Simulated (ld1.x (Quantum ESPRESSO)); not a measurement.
**Cutoff test, protactinium, TM**

```json
{"Element": "protactinium (Pa)", "Generator": "ld1.x (Quantum ESPRESSO) 7.5", "Type": "norm-conserving Troullier–Martins (Kleinman–Bylander form)", "Functional": "LDA (PZ)", "Relativity": "scalar-relativistic", "Frozen core": "[Xe] 4f14 5d10 6s2", "Valence charge": "11", "Reference configuration": "5f2 6p6 6d1 7s1 7p1", "Partial waves": "6p (bound): rc 2.80 bohr; 6d (bound): rc 2.90 bohr; 5f (bound): rc 1.10 bohr; 7s (bound): rc 2.80 bohr", "Local potential": "the s channel", "Core correction": "Bessel-smoothed model core, default radius (core density twice the valence density)"}
```

Occupied shells without a wave of their own: 7p. They enter only through the test configuration that unscreens the potential, and ld1.x also counts them in the model core charge.

The pseudo-atom Hamiltonian at the reference potential is diagonalised in spherical Bessel functions j_l(qr) that vanish at 20 bohr, with q² up to the cutoff. All-electron valence levels (Ry): 6p -1.7539, 7p -0.1380, 6d -0.2613, 5f -0.2802, 7s -0.3800.

How do the lowest levels (Ry) of each channel move with the cutoff, and are there ghosts?

| cutoff (Ry) | p #1 | p #2 | p #3 | d #1 | f #1 | f #2 | s #1 | s #2 | Σ f·Δε (mRy) |
| --- | --- | --- | --- | --- | --- | --- | --- | --- | --- |
| 8 | -1.7486 | -0.1221 | 0.0305 | -0.2588 | 0.0696 | 0.1712 | -0.3764 | -0.0330 | 737.9 |
| 15 | -1.7530 | -0.1222 | 0.0304 | -0.2611 | 0.0696 | 0.1710 | -0.3787 | -0.0336 | 706.3 |
| 30 | -1.7539 | -0.1223 | 0.0304 | -0.2613 | 0.0694 | 0.1696 | -0.3799 | -0.0338 | 699.2 |
| 45 | -1.7539 | -0.1223 | 0.0304 | -0.2613 | 0.0684 | 0.1596 | -0.3800 | -0.0338 | 697.0 |
| 60 | -1.7539 | -0.1224 | 0.0304 | -0.2613 | -0.0058 | 0.0735 | -0.3800 | -0.0338 | 548.7 |
| 90 | -1.7539 | -0.1224 | 0.0304 | -0.2613 | -0.2266 | 0.0708 | -0.3800 | -0.0338 | 106.9 |
| 140 | -1.7539 | -0.1224 | 0.0304 | -0.2613 | -0.2779 | 0.0706 | -0.3800 | -0.0338 | 4.4 |
| 200 | -1.7539 | -0.1224 | 0.0304 | -0.2613 | -0.2800 | 0.0706 | -0.3800 | -0.0338 | 0.1 |
| 400 | -1.7539 | -0.1224 | 0.0304 | -0.2613 | -0.2801 | 0.0706 | -0.3800 | -0.0338 | 0.0 |

Result: no extra level below or beside the all-electron valence levels (p, d, f, s tested); 10 mRy is reached at 140 Ry and 1 mRy at 160 Ry.

ld1.x takes every shell without a wave as core, so the model core holds the 7p electrons as well and exchange and correlation see them twice. This cancels in the reference configuration, but the file is broken for other ones, and its errors say nothing about a proper core correction. 3 of 9 tests not solved or not reliable.

Timing: the calculation behind this took 4.2 s on one thread (processor not recorded).
